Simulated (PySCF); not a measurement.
Correlation energy of Es⁶⁶⁺ (einsteinium, charge +66)

Starting occupation: [Ar] 3d10 4s2 4p3, 4p1/2 with m_j = -1/2, +1/2, 4p3/2 with m_j = +3/2. All numbers are calculated (PySCF 2.14, X2C-1e with screened-nucleus spin-orbit coupling, Gaussian nucleus, in an even-tempered Gaussian basis (15 s from 13 bohr⁻², ratio 2.8; 14 p from 17 bohr⁻², ratio 2.8; 8 d from 29 bohr⁻², ratio 2.8; 4 f from 69 bohr⁻², ratio 3)). Frozen: [Ne]; 23 electrons correlated; the 66 highest virtual spinors left out.

MP2 pair energies summed by pair of shells (mhartree):

| pair | energy | share (%) |
| --- | --- | --- |
| 3d3/2-3d5/2 | -186.97 | 18.8 |
| 3d5/2-3d5/2 | -133.37 | 13.4 |
| 3d5/2-3p3/2 | -64.45 | 6.5 |
| 3d3/2-3d3/2 | -57.38 | 5.8 |
| 3d5/2-4p1/2 | -48.13 | 4.8 |
| 3d3/2-3p3/2 | -44.31 | 4.5 |
| 3d5/2-4s1/2 | -38.81 | 3.9 |
| 3d3/2-4p1/2 | -30.31 | 3.0 |
| 4p1/2-4s1/2 | -28.63 | 2.9 |
| 3p3/2-3p3/2 | -25.00 | 2.5 |
| 3d5/2-3p1/2 | -24.02 | 2.4 |
| 3d3/2-4s1/2 | -23.83 | 2.4 |
| 3d5/2-3s1/2 | -23.77 | 2.4 |
| 4p1/2-4p1/2 | -23.58 | 2.4 |
| 4p3/2-4s1/2 | -22.53 | 2.3 |
| 3p1/2-3p3/2 | -22.28 | 2.2 |
| 4p1/2-4p3/2 | -20.81 | 2.1 |
| 3p3/2-4p1/2 | -19.38 | 1.9 |
| 3d5/2-4p3/2 | -18.79 | 1.9 |
| 3p3/2-4s1/2 | -18.34 | 1.8 |
| 4s1/2-4s1/2 | -18.24 | 1.8 |
| 3d3/2-3s1/2 | -16.33 | 1.6 |
| 3d3/2-3p1/2 | -16.15 | 1.6 |
| 3p3/2-3s1/2 | -12.74 | 1.3 |
| 3d3/2-4p3/2 | -11.96 | 1.2 |
| 3p3/2-4p3/2 | -6.89 | 0.7 |
| 3p1/2-3s1/2 | -6.67 | 0.7 |
| 3p1/2-3p1/2 | -5.63 | 0.6 |
| 3p1/2-4s1/2 | -5.31 | 0.5 |
| 3p1/2-4p1/2 | -4.88 | 0.5 |

Total MP2 correlation energy: -995.38 mhartree.

At this charge the one-electron X2C treatment keeps the bare 1/r₁₂, with no two-electron picture change or Breit term. The effect here is smaller than on the frozen 1s shell.

The PySCF run behind this took 5.2 s (wall time) on one thread of Arm Neoverse V1. The host was shared with other jobs. Work shared with other runs, such as the integrals, isn't counted.
